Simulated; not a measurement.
The numbers below are computed, except where a source is named.
All-electron atom: Cs in [Xe] 6s1 (the NIST ground configuration). Level of theory: Dirac Kohn-Sham, BLYP, spin-unpolarised, spherical densities, point nucleus (a radial shooting solver on a logarithmic mesh with Libxc functionals).

Unscreened Slater integrals over Kohn-Sham orbitals (cm^-1). Large and small components are both included.

F0(6s1/2,6s1/2): 35311
F0(6s1/2,5p3/2): 44668
G1(6s1/2,5p3/2): 3314.1
F0(6s1/2,5p1/2): 44857
G1(6s1/2,5p1/2): 2809.5
F0(6s1/2,5s1/2): 45382
G0(6s1/2,5s1/2): 1524.8
F0(5p3/2,5p3/2): 93166
F2(5p3/2,5p3/2): 49658
F0(5p3/2,5p1/2): 95374
G2(5p3/2,5p1/2): 50593
F0(5p3/2,5s1/2): 101650
G1(5p3/2,5s1/2): 66014
F0(5p1/2,5p1/2): 97784
F0(5p1/2,5s1/2): 104690
G1(5p1/2,5s1/2): 70403
F0(5s1/2,5s1/2): 113560

The run behind this needed 0.18 s (wall time) on one thread (processor not recorded).
